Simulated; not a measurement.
A set of 12 reactions (group exchange), with CCSD(T)/CBS values in kJ/mol:

| reaction | ΔE |
| --- | --- |
| `F[SiH2]O[SiH2]Cl` + CH₄ → `C[SiH2]O[SiH2]F` + HCl | 106.9 |
| `[CH3][AlH][SiH2]Br` + `C=CC` → `C=C[SiH2]Br` + `[CH3][AlH][CH3]` | -25.8 |
| `CCCCCCCC#N` + `CCCCCCC` → `CCCCCCCCCC#N` + `CCCCC` | 19.0 |
| `[BH2][AlH][O]C` + `B1CO1` → `CC1BO1` + `[BH2][AlH][OH]` | -77.0 |
| `B[CH2][GeH2][SeH]` + `C=CCN` → `C=C([SeH])CN` + `B[CH2][GeH3]` | 83.5 |
| `F[CH2][AlH][GeH3]` + `F[SiH3]` → `F[SiH2][AlH][GeH3]` + `CF` | -16.4 |
| `FB1[SiH2][Se]1` + `C=[C]([AlH2])SC` → `[AlH2][B]1[SiH2][Se]1` + `C=C(F)SC` | 189.5 |
| `B[CH2][GeH2][SeH]` + `O=CO` → `O=C(O)[SeH]` + `B[CH2][GeH3]` | 86.6 |
| `C[SiH2][SiH](F)[SiH3]` + `BCCl` → `C[SiH2]BCCl` + `F[SiH2][SiH3]` | 4.2 |
| `[NH2][SnH]([OH])[CH]=O` + `CC(=O)I` → `O=[CH][SnH]([OH])[I]` + `CC(N)=O` | -146.7 |
| `O/C(=C\F)[SiH2]F` + CH₃OH → `C[SiH2]F` + `OC(O)=CF` | -43.2 |
| `O/C(=C\F)[SiH2]F` + `N[CH](F)[SnH3]` → `F[SiH2][CH](F)[SnH3]` + `N/C(O)=C\F` | 23.2 |

Computed with an electronic-structure code on PBE0-D4/def2-TZVP structures; ΔE is electronic, products minus reactants. CCSD(T)/CBS adds triple-zeta CCSD(T) − MP2 to the extrapolated MP2 energy (def2 sets, frozen cores). This one scheme is used for every species. Double bonds are as drawn, so ΔE can hold a change between cis and trans. Functionals use def2-TZVPP. B3LYP here is the variant with VWN-RPA as its local correlation; programs differ in this. Elements past krypton have def2 core potentials. For Br, Ge, I, Se, Sn outer-core shells are correlated without core-valence functions, which leaves a few kJ/mol of doubt a bond. Scalar relativity is left out up to krypton. Each species was taken in one conformer, which may not be the lowest. Close contacts that the SMILES don't draw, and that count in the energies: Br···Al 2.67 Å in `[CH3][AlH][SiH2]Br`; Cl···B 2.17 Å in `C[SiH2]BCCl`.

**Question.** Give the mean, mean absolute and largest difference (level minus CCSD(T)/CBS, kJ/mol) for: PBE-D4, r2SCAN-D4, B3LYP-D4, B2PLYP, PBE, PBE0, B3LYP, MP2/def2-TZVPP, SCS-MP2/def2-TZVPP, CCSD(T)/def2-TZVPP, HF/def2-QZVPP, SCS-MP2/def2-QZVPP, HF/CBS(def2), MP2/CBS(def2). (Estimate.)

**Answer.** The program gave:
```
             level  mean  mean absolute  largest
            PBE-D4  -2.5            6.7     20.3
         r2SCAN-D4  -2.0            4.6    -11.8
          B3LYP-D4   0.4            3.2      9.3
            B2PLYP   1.1            3.5      7.9
               PBE  -1.9            7.8     18.9
              PBE0  -2.2            7.4    -16.2
             B3LYP   1.2            5.4     14.8
    MP2/def2-TZVPP   0.0            4.7     11.4
SCS-MP2/def2-TZVPP   1.4            3.3      7.9
CCSD(T)/def2-TZVPP  -0.2            2.5      7.4
     HF/def2-QZVPP   3.5           13.8    -38.6
SCS-MP2/def2-QZVPP   1.5            3.2     -8.4
      HF/CBS(def2)   3.5           13.8    -38.6
     MP2/CBS(def2)   0.2            4.5     13.4
```

The largest T1 diagnostic in the set is 0.016, for `O=CO` (customary mark 0.02).

CCSD(T)/CBS is a level of theory with its own doubt, and the functionals carry their triple-zeta basis error, so these figures describe this set and don't rank the functionals.

Wall times of runs on species here (2 to 30 atoms): PBE-D4/def2-TZVPP single point (45 runs), 0.25 to 23 s each on 2 to 5 threads, plus one NVIDIA H100 GPU for 5 of the runs; B3LYP-D4/def2-TZVPP single point (45 runs), 0.25 to 32 s each on 2 to 5 threads, plus one NVIDIA H100 GPU for 5 of the runs; r2SCAN-D4/def2-TZVPP single point (45 runs), 0.6 to 24 s each on 2 to 5 threads, plus one NVIDIA H100 GPU for 5 of the runs; MP2/def2-QZVPP single point (39 runs), 2.8 to 46 s each on 2 to 5 threads, plus one NVIDIA H100 GPU for 6 of the runs; PBE0-D4/def2-TZVP relaxation (45 runs), 0.65 s to 4 min each on 2 to 5 threads, plus one NVIDIA H100 GPU for 6 of the runs; PBE0-D4/def2-TZVP vibrational analysis (32 runs), 1.5 s to 4.7 min each on 2 to 4 threads. They ran on various AMD EPYC, Arm Neoverse and Intel Xeon processors (where recorded). Some hosts and some GPUs were shared, so the times are rough. The program was a development build.
